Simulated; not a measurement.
Values are calculated unless marked as measured or tabulated.
Task: Ionisation of Po, [Hg] 6p4, to Po+, [Hg] 6p3, under several functionals. Dirac Kohn-Sham, spin-unpolarised, spherical densities, finite nucleus; open shells fill j = l - 1/2 first; a radial shooting solver on a logarithmic mesh with Libxc functionals. Known Delta-SCF values: exchange-only LDA 7.318 eV. What does exchange-only B88 give, and what is its highest occupied eigenvalue?

Result: 7.387 eV by Delta-SCF; the 6p3/2 eigenvalue is -3.978 eV. NIST: 8.418 eV (measured).

Beside tabulated values, note that spin-unpolarised runs miss the spin-polarisation part of the exchange energy of open shells.

Run times: 10 timed runs behind this needed 0.15 to 0.17 s of wall time each (median 0.16 s), on one thread (processor not recorded).
